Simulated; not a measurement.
Reaction (cleavage of the Si–Si bond): `C[SiH2][SiH2][SiH2]F` + H₂S → `F[SiH2][SiH2]S` + `C[SiH3]`

Program: an electronic-structure code. Geometries: PBE0-D4/def2-TZVP. ΔE: electronic, gas phase. CCSD(T)/CBS is the MP2 limit (def2-TZVPP, def2-QZVPP) plus CCSD(T) − MP2 in def2-TZVPP, frozen cores. This one scheme is used for every species. Functionals use def2-TZVPP. Each species was taken in one conformer, which may not be the lowest.

`C[SiH2][SiH2][SiH2]F`:

```xyz
14

C     0.995   -0.156   -1.921
Si    0.829    1.166   -0.603
Si   -1.069    0.770    0.711
Si   -0.831   -1.301    1.775
F    -0.333   -2.380    0.686
H     1.897    0.003   -2.516
H     0.135   -0.139   -2.595
H     1.049   -1.147   -1.466
H     0.737    2.521   -1.218
H     2.015    1.160    0.299
H    -2.301    0.757   -0.128
H    -1.235    1.806    1.770
H     0.206   -1.238    2.840
H    -2.093   -1.821    2.365
```

H₂S:

Cartesian coordinates in Å:
```
S 0.437 0.182 0.400
H 0.017 0.639 -0.789
H -0.454 -0.821 0.389
```

`F[SiH2][SiH2]S`:

Cartesian coordinates in Å:
```
F -1.140 -0.219 -1.823
Si -0.010 -0.967 -0.954
Si 0.166 0.184 1.079
S 0.397 2.270 0.650
H -0.427 -2.385 -0.797
H 1.263 -0.905 -1.716
H 1.402 -0.211 1.802
H -1.006 -0.083 1.957
H -0.644 2.315 -0.199
```

`C[SiH3]`:

Cartesian coordinates in Å:
```
C 0.048 -0.829 -0.534
Si -0.043 0.742 0.478
H 0.175 -0.600 -1.595
H -0.864 -1.417 -0.420
H 0.892 -1.446 -0.217
H 1.200 1.543 0.320
H -0.213 0.427 1.923
H -1.195 1.579 0.046
```

**Question.** Is it downhill or uphill in electronic energy at CCSD(T)/CBS, and by how much? (Best estimate.)

**Answer.** The program gave: Downhill: ΔE = -10.9 kcal/mol.

**Question.** What do these levels give: r2SCAN-D4, ωB97X-V, ωB97M-V, PBE, PBE0, HF/def2-TZVPP, MP2/def2-TZVPP, CCSD(T)/def2-TZVPP, HF/def2-QZVPP, MP2/def2-QZVPP, HF/CBS(def2), CCSD/CBS(def2)? (Best estimate.)

**Answer.** The program gave: r2SCAN-D4 -10.4, ωB97X-V -10.7, ωB97M-V -11.6, PBE -9.2, PBE0 -9.9, HF/def2-TZVPP -14.3, MP2/def2-TZVPP -12.3, CCSD(T)/def2-TZVPP -10.3, HF/def2-QZVPP -14.5, MP2/def2-QZVPP -12.7, HF/CBS(def2) -14.5, CCSD/CBS(def2) -11.3 kcal/mol.

Largest T1 diagnostic among the species: 0.012.

From PBE to PBE0 (25 % exact exchange), in def2-TZVPP and without D4, ΔE moves by −0.7 kcal/mol. In def2-TZVPP, CCSD(T) changes the Hartree–Fock value by +4.0 kcal/mol (the triples alone add +0.3 kcal/mol) and MP2 changes it by +2.1 kcal/mol. The D4 term adds +1.1 kcal/mol with B3LYP and +0.7 kcal/mol with PBE0; it sums over pairs of atoms, weighted by their polarisabilities, and B3LYP, whose exchange is more repulsive, gets the larger term.

B3LYP here is the variant with VWN-RPA as its local correlation; programs differ in this.

Wall times of runs on species here (3 to 14 atoms): PBE0-D4/def2-TZVPP single point (4 runs), 0.25 to 4.7 s each on 2 to 4 threads, plus one NVIDIA H100 GPU for one of the runs; B97M-V/def2-TZVPP single point (3 runs), 0.55 to 14 s each on 2 to 4 threads; wB97M-V/def2-TZVPP single point (4 runs), 0.7 to 18 s each on 2 to 4 threads, plus one NVIDIA H100 GPU for one of the runs; CCSD(T)/def2-TZVPP single point (4 runs), 0.3 s to 1.9 min each on 2 to 4 threads, plus one NVIDIA H100 GPU for one of the runs; MP2/def2-QZVPP single point (2 runs), 7.5 to 26 s each on 2 threads, plus one NVIDIA H100 GPU for one of the runs; PBE0-D4/def2-TZVP relaxation (4 runs), 0.6 to 61 s each on 2 to 4 threads, plus one NVIDIA H100 GPU for one of the runs. They ran on various AMD EPYC and Arm Neoverse processors (where recorded). Some hosts and some GPUs were shared, and the program was a development build.
